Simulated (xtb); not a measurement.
H₃Ge, charge +1, singlet, at a GFN2-xTB geometry (a state made from the parent by changing its charge); GFN0-xTB (xtb 6.7.1).

xtb was given this input:
```
$ xtb mol.xyz --gfn 0 --chrg 1 --etemp 1000 --json

# file mol.xyz
4

Ge     0.00000000    -0.00000000     0.00000000
H     -0.88971183    -1.24841201     0.02427913
H     -0.63613082     1.39498595     0.00780546
H      1.52584266    -0.14657395    -0.03208459
```

Question: Predict the main parts of the log of this xtb run.

Answer: 
```
   ID    Z sym.   atoms
    1   32 Ge     1
    2    1 H      2-4

           -------------------------------------------------
          |                Calculation Setup                |
           -------------------------------------------------

           -------------------------------------------------
          |                 G F N 0 - x T B                 |
           -------------------------------------------------

          ...................................................
          :                      SETUP                      :
          :.................................................:
          :  # basis functions                  16          :
          :  # atomic orbitals                  15          :
          :  # shells                            9          :
          :  # electrons                         6          :
          :  electronic temp.         1000.0000000     K    :
          :  accuracy                    1.0000000          :
          :  -> integral cutoff          0.2500000E+02      :
          :  -> integral neglect         0.1000000E-07      :
          ...................................................

         :::::::::::::::::::::::::::::::::::::::::::::::::::::
         ::                     SUMMARY                     ::
         :::::::::::::::::::::::::::::::::::::::::::::::::::::
         :: total energy              -1.961952818961 Eh    ::
         :: gradient norm              0.017110593202 Eh/a0 ::
         :: HOMO-LUMO gap              5.352794350255 eV    ::
         ::.................................................::
         :: H0 energy                 -3.307365406911 Eh    ::
         :: repulsion energy           0.021038848733 Eh    ::
         :: electrostat energy         1.324571039705 Eh    ::
         :: -> Gsolv                   0.000000000000 Eh    ::
         ::    -> Gsasa                0.000000000000 Eh    ::
         ::    -> Gshift               0.000000000000 Eh    ::
         :: dispersion energy         -0.000197300487 Eh    ::
         :: short-range corr.          0.000000000000 Eh    ::
         :: add. restraining           0.000000000000 Eh    ::
         :: total charge               1.000000000000 e     ::
         :::::::::::::::::::::::::::::::::::::::::::::::::::::

           -------------------------------------------------
          |                Property Printout                |
           -------------------------------------------------

    * Orbital Energies and Occupations

         #    Occupation            Energy/Eh            Energy/eV
      -------------------------------------------------------------
         1        2.0000           -0.6344374             -17.2639
         2        2.0000           -0.5096227             -13.8675
         3        2.0000           -0.5096227             -13.8675 (HOMO)
         4                         -0.3129111              -8.5147 (LUMO)
         5                         -0.2257449              -6.1428
         6                         -0.1403002              -3.8178
         7                         -0.1403002              -3.8178
         8                         -0.1089955              -2.9659
         9                         -0.1089955              -2.9659
        10                         -0.0386763              -1.0524
        11                         -0.0294920              -0.8025
        12                         -0.0294920              -0.8025
        13                          0.5811288              15.8133
        14                          1.1332971              30.8386
        15                          1.1332971              30.8386
      -------------------------------------------------------------
                  HL-Gap            0.1967116 Eh            5.3528 eV
             Fermi-level            0.0000000 Eh            0.0000 eV

     #   Z          covCN         q      C6AA      α(0)
     1  32 Ge       2.787     0.654   216.750    28.494
     2   1 H        0.929     0.115     1.652     2.010
     3   1 H        0.929     0.115     1.652     2.010
     4   1 H        0.929     0.115     1.652     2.010

 Mol. C6AA /au·bohr⁶  :        343.237185
 Mol. C8AA /au·bohr⁸  :      23867.356005
 Mol. α(0) /au        :         34.524026

Wiberg/Mayer (AO) data.
largest (>0.10) Wiberg bond orders for each atom

 ---------------------------------------------------------------------------
     #   Z sym  total        # sym  WBO       # sym  WBO       # sym  WBO
 ---------------------------------------------------------------------------
     1  32 Ge   2.706 --     3 H    0.902     4 H    0.902     2 H    0.902
     2   1 H    0.985 --     1 Ge   0.902
     3   1 H    0.985 --     1 Ge   0.902
     4   1 H    0.985 --     1 Ge   0.902
 ---------------------------------------------------------------------------

Topologies differ in total number of bonds
Writing topology from bond orders to xtbtopo.mol

 dipole moment from electron density (au)
     X       Y       Z
  -0.0000   0.0000   0.0000  total (Debye):    0.000

           -------------------------------------------------
          | TOTAL ENERGY               -1.961952818961 Eh   |
          | GRADIENT NORM               0.017110593202 Eh/α |
          | HOMO-LUMO GAP               5.352794350255 eV   |
           -------------------------------------------------

normal termination of xtb
```
